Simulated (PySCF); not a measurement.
From one molecule to another.

First species: C₆H₇F.
SMILES with atom numbers: `[CH:1]#[C:2]/[C:3]([F:4])=[CH:5]\[CH2:6][CH3:7]` (hydrogens: H8 on C1; H9 on C5; H10, H11 on C6; H12, H13, H14 on C7)

Second species: 2-cyanopyridine oxide, C₆H₄N₂O.
Bonds: N1–C2 (triple), C2–C3, C3–C4 (aromatic), C4–C5 (aromatic), C5–C6 (aromatic), C6–C7 (aromatic), C7–N8 (aromatic), N8–O9, C3–N8 (aromatic). Hydrogens: H10 on C4; H11 on C5; H12 on C6; H13 on C7.

Levels: wB97X-D/def2-SVPD for dipole moment, HOMO energy, LUMO energy, HOMO–LUMO gap, static isotropic polarisability and electronic spatial extent ⟨r²⟩ about the centre of nuclear charge; TDDFT wB97X-D/def2-SVPD for lowest singlet excitation; TDA wB97X-D/def2-SVPD for lowest triplet excitation (Tamm–Dancoff); GFN2-xTB for rotational constant A and rotational constant C. Geometries: GFN2-xTB. Each species is one conformer at its optimised geometry, gas phase, non-relativistic unless stated; the electronic structure was computed with PySCF and density fitting.

The conformers computed, where there is a choice (atom-mapped SMILES and torsion angles):
- `[CH:1]#[C:2]/[C:3]([F:4])=[CH:5]\[CH2:6][CH3:7]`: C3–C5–C6–C7 116°

Question: Which has the higher static isotropic polarisability?

Answer: The second: 87.7 au against 74.1 au, a difference of 13.6 au.

Question: Which of the two has the higher HOMO–LUMO gap, and by how much?

Answer: The first: 9.64 eV against 8.18 eV, a difference of 1.46 eV.

Question: Which of the two has the higher S1 energy, and by how much?

Answer: The first: 5.68 eV against 4.17 eV, a difference of 1.51 eV.

Question: Which has the higher rotational constant C?

Answer: The first: 1.288 GHz against 1.060 GHz, a difference of 0.228 GHz.

Question: Which of the two has the higher dipole moment, and by how much?

Answer: The second: 7.11 D against 2.18 D, a difference of 4.93 D.

Question: Which of the two has the higher rotational constant A, and by how much?

Answer: The first: 3.807 GHz against 3.227 GHz, a difference of 0.580 GHz.

Question: Which of the two has the higher T1 energy, and by how much?

Answer: The first: 3.56 eV against 2.58 eV, a difference of 0.98 eV.

Question: Which of the two has the higher LUMO energy, and by how much?

Answer: The first: 0.82 eV against -0.71 eV, a difference of 1.53 eV.

On the first: S1 lies 3.96 eV below the HOMO–LUMO gap; its leading configuration is HOMO→LUMO+1, weight 0.62. No computed singlet falls in the visible range (750 to 380 nm, 1.65 to 3.26 eV); S1 lies 2.42 eV above its blue end.

On the second: No computed singlet falls in the visible range (750 to 380 nm, 1.65 to 3.26 eV); S1 lies 0.91 eV above its blue end. The principal polarisabilities are 47.8, 95.6 and 119.7 au; their mean is the isotropic value.

Of two timed runs behind this (TDDFT wB97X-D/def2-SVPD; inputs of 13 to 14 atoms), the shorter needed 34 s of wall time and the longer 60 s, on one thread of Arm Neoverse V2 or Intel Xeon Platinum 8259CL. The hosts were shared with other jobs.
